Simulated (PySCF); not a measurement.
## Electric field gradients and quadrupole coupling constants

Species: Mo(SMe2)(CO)5, C7H6MoO5S (singlet state).
Structure used (PBE0-D3(BJ)/def2-SVP), in Å, numbered top down from 1:
```xyz
20
C7H6MoO5S angstrom
Mo     0.5289   -0.0267   -1.1065
S      0.3674   -0.0192    1.4516
C     -0.7611   -1.3432    1.9366
C     -0.6277    1.4079    1.9390
H     -1.7111   -1.2682    1.3888
H     -0.9371   -1.2999    3.0209
H     -0.2711   -2.2930    1.6863
H     -1.5804    1.4254    1.3914
H     -0.8051    1.3804    3.0234
H     -0.0469    2.3052    1.6890
C      0.6708   -0.0410   -3.0844
O      0.7438   -0.0489   -4.2315
C      2.5726   -0.0533   -0.9631
O      3.7148   -0.0621   -0.9105
C     -1.5002    0.0148   -1.2411
O     -2.6443    0.0477   -1.3151
C      0.5623    2.0119   -1.1416
O      0.5801    3.1570   -1.1778
C      0.5093   -2.0677   -1.1170
O      0.4974   -3.2131   -1.1391
```

Field gradients from the PBE0/pcSseg-1 (def2-TZVP on Mo) density (PySCF, non-relativistic but for the core potentials past Kr), principal values in atomic units, ordered |Vxx| ≤ |Vyy| ≤ |Vzz|:

| atom | Vxx | Vyy | Vzz |
| --- | --- | --- | --- |
| S2 | 0.4689 | 2.0181 | -2.4870 |
| O12 | 0.0412 | 0.0990 | -0.1403 |
| O14 | 0.1160 | 0.1638 | -0.2798 |
| O16 | 0.1040 | 0.1382 | -0.2422 |
| O18 | 0.1086 | 0.1440 | -0.2526 |
| O20 | 0.1112 | 0.1442 | -0.2554 |

**Question.** Find the asymmetry η = (Vxx − Vyy)/Vzz and the couplings χ = eQV/h (234.96 MHz × Q in barn × V in au), with Q(33S) = −0.0678 b, Q(17O) = −0.0256 b.

**Answer.** 
```
atom                  environment  nucleus     η  χzz (MHz)  χxx (MHz)  χyy (MHz)
  S2  sulfur bonded to 2 C and Mo      33S  0.62      39.62      -7.47     -32.15
 O12           oxygen bonded to C      17O  0.41      0.844     -0.248     -0.596
 O14           oxygen bonded to C      17O  0.17      1.683     -0.698     -0.985
 O16           oxygen bonded to C      17O  0.14      1.457     -0.626     -0.831
 O18           oxygen bonded to C      17O  0.14      1.519     -0.653     -0.866
 O20           oxygen bonded to C      17O  0.13      1.536     -0.669     -0.868
```

The tensor is traceless: Vxx + Vyy + Vzz = 0.

**Question.** What is Vzz at O18 in SI units (1 au = 9.71736 × 10²¹ V/m²)?

**Answer.** -0.2526 au = -2.454 × 10²¹ V/m².

**Question.** And the gradient at the other heavy atoms, for which no coupling is worked out here?

**Answer.** 
```tsv
atom	environment	Vzz (au)	η
C3	carbon bonded to S and 3 H	0.285	0.03
C4	carbon bonded to S and 3 H	0.286	0.02
C11	carbon bonded to Mo and O	-0.734	0.02
C13	carbon bonded to Mo and O	-0.783	0.04
C15	carbon bonded to Mo and O	-0.773	0.04
C17	carbon bonded to Mo and O	-0.774	0.03
C19	carbon bonded to Mo and O	-0.775	0.03
```

Geometry: PBE0-D3(BJ)/def2-SVP; no solvent, vibrations or thermal averaging. Atoms past krypton carry effective core potentials; spin–orbit coupling is left out. A larger basis could move these couplings by a tenth or more.

Run time: the PBE0/pcSseg-1 Mo:def2-TZVP NMR shielding run behind this (20 atoms in its input) took 2.9 min of wall time on 2 threads of Intel Xeon Platinum 8259CL, with a peak memory of 2.7 GiB. The host was shared, so the time is rough.
